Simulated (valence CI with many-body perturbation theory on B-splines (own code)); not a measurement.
**E1 transitions of Sg74+**

Computed by configuration interaction combined with many-body perturbation theory (CI+MBPT): four valence electrons over a frozen Dirac-Fock core [Ar] 3d10, radial functions for each j: 11 s, 11 p, 10 d, 8 f, 5 g, 2 h, with the one-electron correlation potential Σ1, the two-electron term Σ2, the three-electron term Σ3, Breit, model QED; selected CI, second order for the rest, scaled by the run's own slope (own B-spline code, finite nucleus).

The last digits are not significant, and no measured levels were compared; by estimate large intervals hold to a few tenths of a per cent, small ones and those within an open d or f shell to about a per cent. Among the levels kept, up to 590 cm⁻¹ of a level comes from second order outside the variational space, and about a tenth of that is noise between levels of different J, which matters for small intervals.

Lines 201 to 250 of 580 in falling wavelength, among levels below 2425.9 eV, chosen from the strongest by gf and those to the six lowest levels. Wavelengths and rates use the calculated energies. Electric multipoles are in the length gauge, E1 and E2 with the static RPA response of the core. Weak lines are less certain than strong ones. Lines between different terms over intervals too small for the method are left out, as are lines whose strength nearly cancels. Where a level lies close to another of its J and parity, the split of strength between their lines is uncertain. The highest levels of a list are the least certain.

Levels are named by their leading jj configuration (3d3/2^4 stands for four electrons in 3d with j = 3/2), which in mixed levels can hold well under half, so a name can repeat and another be missing. Letters in brackets count levels of one name in rising energy.

```
λ vac (Å)                           Upper                           Lower   A (s⁻¹)  S (a.u.)
    30.29          (4s 4p1/2 4d5/2^2) J=5  (4s 4p1/2 4p3/2 4d5/2) J=4 [b]  1.13e+12  1.71e-01
    30.28          (4s 4p1/2 4d5/2^2) J=0  (4s 4p1/2 4p3/2 4d5/2) J=1 [b]  1.86e+12  2.55e-02
    30.27      (4s 4p1/2 4d3/2 4d5/2) J=0  (4s 4p1/2 4p3/2 4d3/2) J=1 [b]  8.49e+11  1.16e-02
    30.26          (4s^2 4p3/2 4d5/2) J=2              (4s^2 4p3/2^2) J=2  1.08e+12  7.41e-02
    30.17  (4s 4p1/2 4d3/2 4d5/2) J=3 [a]  (4s 4p1/2 4p3/2 4d3/2) J=2 [a]  4.11e+11  3.90e-02
    30.17      (4s 4p1/2 4d5/2^2) J=1 [b]  (4s 4p1/2 4p3/2 4d5/2) J=2 [c]  1.71e+12  6.94e-02
    30.16          (4s^2 4p1/2 4d5/2) J=2          (4s^2 4p1/2 4p3/2) J=2  2.19e+11  1.48e-02
    30.16  (4s 4p1/2 4d3/2 4d5/2) J=4 [b]      (4s 4p1/2 4p3/2 4d3/2) J=4  2.37e+11  2.89e-02
    30.15  (4s 4p1/2 4d3/2 4d5/2) J=2 [c]  (4s 4p1/2 4p3/2 4d3/2) J=2 [c]  2.25e+11  1.52e-02
    30.09  (4s 4p1/2 4p3/2 4d5/2) J=1 [c]      (4s 4p1/2 4p3/2^2) J=1 [b]  3.24e+11  1.31e-02
    30.08  (4s 4p1/2 4p3/2 4d5/2) J=2 [a]      (4s 4p1/2 4p3/2^2) J=2 [a]  1.09e+12  7.33e-02
    30.06       (4p1/2^2 4p3/2 4d5/2) J=1           (4p1/2^2 4p3/2^2) J=0  1.38e+12  5.56e-02
    30.06      (4s 4p1/2 4p3/2 4d5/2) J=0      (4s 4p1/2 4p3/2^2) J=1 [b]  1.57e+12  2.11e-02
    30.05      (4s 4p1/2 4d5/2^2) J=1 [b]      (4s 4p1/2 4p3/2 4d5/2) J=0  3.47e+11  1.39e-02
    30.03          (4s^2 4p1/2 4f5/2) J=2          (4s^2 4p1/2 4d3/2) J=1  8.34e+11  5.58e-02
    30.01      (4s 4p1/2 4d5/2^2) J=2 [b]  (4s 4p1/2 4p3/2 4d5/2) J=1 [b]  5.42e+11  3.61e-02
    30.01  (4s 4p1/2 4d3/2 4d5/2) J=1 [b]  (4s 4p1/2 4p3/2 4d3/2) J=2 [b]  4.35e+11  1.74e-02
    30.01      (4s 4p1/2 4d5/2^2) J=1 [b]  (4s 4p1/2 4p3/2 4d5/2) J=1 [c]  7.48e+11  2.99e-02
    30.00  (4s 4p1/2 4p3/2 4d5/2) J=3 [b]          (4s 4p1/2 4p3/2^2) J=3  1.02e+12  9.54e-02
    30.00          (4s^2 4p1/2 4d5/2) J=3          (4s^2 4p1/2 4p3/2) J=2  1.51e+12  1.41e-01
    29.99                (4s 4p3/2^3) J=2  (4s 4p1/2 4p3/2 4d3/2) J=2 [b]  1.79e+11  1.19e-02
    29.99          (4s^2 4d3/2 4d5/2) J=2          (4s^2 4p3/2 4d3/2) J=2  9.39e+11  6.25e-02
    29.98  (4s 4p1/2 4p3/2 4f5/2) J=2 [c]  (4s 4p1/2 4p3/2 4d3/2) J=1 [d]  1.34e+12  8.94e-02
    29.97  (4s 4p1/2 4d3/2 4d5/2) J=2 [c]  (4s 4p1/2 4p3/2 4d3/2) J=1 [b]  1.77e+11  1.17e-02
    29.94  (4s 4p1/2 4p3/2 4d5/2) J=2 [c]      (4s 4p1/2 4p3/2^2) J=1 [b]  2.84e+11  1.88e-02
    29.93      (4s 4p1/2 4d5/2^2) J=4 [b]  (4s 4p1/2 4p3/2 4d5/2) J=4 [c]  6.95e+11  8.28e-02
    29.91  (4s 4p1/2 4d3/2 4d5/2) J=2 [a]  (4s 4p1/2 4p3/2 4d3/2) J=2 [a]  7.76e+11  5.12e-02
    29.90          (4s^2 4d3/2 4f5/2) J=2              (4s^2 4d3/2^2) J=2  6.49e+11  4.28e-02
    29.88  (4s 4p1/2 4p3/2 4d5/2) J=2 [c]      (4s 4p1/2 4p3/2^2) J=2 [b]  2.47e+11  1.63e-02
    29.86      (4s 4p1/2 4d5/2^2) J=3 [a]  (4s 4p1/2 4p3/2 4d5/2) J=2 [b]  4.00e+11  3.68e-02
    29.84          (4s 4p1/2^2 4d5/2) J=3          (4s 4p1/2^2 4p3/2) J=2  1.44e+12  1.32e-01
    29.83  (4s 4p1/2 4p3/2 4f5/2) J=1 [b]  (4s 4p1/2 4p3/2 4d3/2) J=1 [c]  5.47e+11  2.15e-02
    29.83  (4s 4p1/2 4d3/2 4d5/2) J=2 [a]  (4s 4p1/2 4p3/2 4d3/2) J=1 [a]  4.70e+11  3.08e-02
    29.81  (4s 4p1/2 4p3/2 4d5/2) J=1 [c]      (4s 4p1/2 4p3/2^2) J=1 [a]  1.48e+12  5.79e-02
    29.77      (4s 4p1/2 4d5/2^2) J=2 [a]  (4s 4p1/2 4p3/2 4d5/2) J=3 [a]  3.74e+11  2.43e-02
    29.76  (4s 4p1/2 4p3/2 4d5/2) J=3 [d]      (4s 4p1/2 4p3/2^2) J=2 [b]  1.96e+12  1.78e-01
    29.75  (4s 4p1/2 4p3/2 4f5/2) J=1 [d]  (4s 4p1/2 4p3/2 4d3/2) J=0 [b]  7.30e+11  2.85e-02
    29.75  (4s 4p1/2 4p3/2 4f5/2) J=1 [b]  (4s 4p1/2 4p3/2 4d3/2) J=2 [c]  3.59e+11  1.40e-02
    29.74              (4s^2 4d5/2^2) J=0          (4s^2 4p3/2 4d5/2) J=1  3.66e+12  4.76e-02
    29.73      (4s 4p1/2 4d5/2^2) J=3 [a]  (4s 4p1/2 4p3/2 4d5/2) J=4 [b]  1.76e+11  1.60e-02
    29.71  (4s 4p1/2 4d3/2 4d5/2) J=3 [d]  (4s 4p1/2 4p3/2 4d3/2) J=2 [c]  2.85e+11  2.58e-02
    29.70          (4s^2 4d3/2 4d5/2) J=1          (4s^2 4p3/2 4d3/2) J=1  1.03e+12  3.98e-02
    29.70  (4s 4p1/2 4p3/2 4d5/2) J=4 [b]          (4s 4p1/2 4p3/2^2) J=3  8.95e+11  1.04e-01
    29.69          (4s^2 4p3/2 4d5/2) J=1              (4s^2 4p3/2^2) J=0  1.80e+12  6.96e-02
    29.69          (4s^2 4d3/2 4d5/2) J=1          (4s^2 4p3/2 4d3/2) J=0  6.34e+11  2.45e-02
    29.68          (4s^2 4p1/2 4d5/2) J=2          (4s^2 4p1/2 4p3/2) J=1  1.64e+12  1.06e-01
    29.66  (4s 4p1/2 4p3/2 4d5/2) J=2 [c]      (4s 4p1/2 4p3/2^2) J=1 [a]  1.02e+12  6.57e-02
    29.65  (4s 4p1/2 4d3/2 4d5/2) J=2 [d]  (4s 4p1/2 4p3/2 4d3/2) J=1 [c]  5.27e+11  3.39e-02
    29.61  (4s 4p1/2 4p3/2 4d5/2) J=2 [d]      (4s 4p1/2 4p3/2^2) J=1 [b]  1.91e+12  1.22e-01
    29.60  (4s 4p1/2 4d3/2 4d5/2) J=1 [a]  (4s 4p1/2 4p3/2 4d3/2) J=0 [a]  7.14e+11  2.74e-02
```

Cost: the calculation behind this took 2.6 min on one thread of Arm Neoverse V1. The host was shared with other jobs, which can slow a run.
